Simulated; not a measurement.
Reactions of `CNB[SiH3]`.

Calculated with an electronic-structure code (gas phase, PBE0-D4/def2-TZVP geometries, no zero-point term in ΔE). CCSD(T)/CBS is the MP2 limit (def2-TZVPP, def2-QZVPP) plus CCSD(T) − MP2 in def2-TZVPP, frozen cores. This one scheme is used for every species. Each species was taken in one conformer, which may not be the lowest.

Task: Order these by ΔE at CCSD(T)/CBS, lowest first. (Best estimate.)
A. `CNB[SiH3]` → `BNC` + `[SiH2]`
B. `CNB[SiH3]` + `BN` → `BNBNC` + SiH₄
C. `CNB[SiH3]` + HCl → `CNBCl` + SiH₄
D. `CNB[SiH3]` + H₂ → `BNC` + SiH₄
E. `CNB[SiH3]` + H–F → `FB[SiH3]` + CH₃NH₂
F. `CNB[SiH3]` + `CN[SiH3]` → `CN([SiH3])B[SiH3]` + CH₃NH₂
G. `CNB[SiH3]` + `N=C=CN` → `N=C=CNB[SiH3]` + CH₃NH₂

Result: C (-102.6 kJ/mol), B (-73.4 kJ/mol), D (-33.8 kJ/mol), G (+1.7 kJ/mol), F (+14.9 kJ/mol), E (+31.7 kJ/mol), A (+222.2 kJ/mol).

Largest T1 diagnostic: 0.016, for `N=C=CNB[SiH3]`.

Wall times of runs on species here: PBE0-D4/def2-TZVP vibrational analysis (14 runs), 0.15 s to 3.5 min each. They ran on 2 to 4 threads of various Arm Neoverse and Intel Xeon processors (where recorded). Some shared hosts; development build.
